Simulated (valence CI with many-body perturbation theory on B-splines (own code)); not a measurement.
# Which ion has this spectrum?

A relativistic CI+MBPT calculation for an atom or ion with 7 electrons gives these levels (eV):

```csv
J,Parity,E,g
3/2,odd,0,1.26
3/2,odd,7400,1.40
5/2,odd,7416,1.12
1/2,odd,7515,0.55
5/2,even,8003,1.39
1/2,even,8181,1.90
3/2,even,8184,1.13
3/2,odd,14956,1.26
3/2,even,15466,1.56
5/2,even,15506,1.24
3/2,even,15637,0.95
1/2,even,15637,1.30
3/2,odd,16304,1.26
1/2,even,16837,1.96
```

The energies are calculated, and their last digits are not significant.

(1) Which is it?
A. Rf97+
B. Md94+
C. Bh100+
D. No95+

Answers

(1) A. Rf97+, ground level (2s^2 2p1/2^2 2p3/2) J=3/2.

The calculation behind this took 76 s of wall time on one thread of Intel Xeon 6975P-C (Granite Rapids). The host was shared with other jobs, which can slow a run.
